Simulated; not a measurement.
Starting geometry of a relaxation: HfC, multiplicity 3.

```xyz
2

Hf    -0.0226    -0.0160    -1.2404
C      0.0226     0.0160     1.2404
```
Charge 0, spin multiplicity 3.

### Question
Where does a relaxation with B3LYP (VWN5)/def2-TZVP with def2 ECPs, unrestricted take it?

### Answer
After 7 energy evaluations the energy has fallen by 31.8 kcal/mol and the intended bonds are there. The end point (C∞v): minimum.

Final geometry:
Distances (Å): Hf1–C2 1.960.

At this level the state lies 0.10 kcal/mol above the end found at multiplicity 1, which is a broken-symmetry solution (<S²> 0.92), not a pure singlet. For the triplet, <S²> is 2.10 against 2.00 for a pure state. Spin–orbit coupling is left out, which matters for heavy atoms. Bonds are judged by distance (1.2 times the sum of covalent radii, 1.32 for bridging hydrogen, 1.5 where pieces are held stiffly; atoms across a flat four-ring of two O, N, S or halogen bridges, and doubly bridged s-block atoms, are not joined).
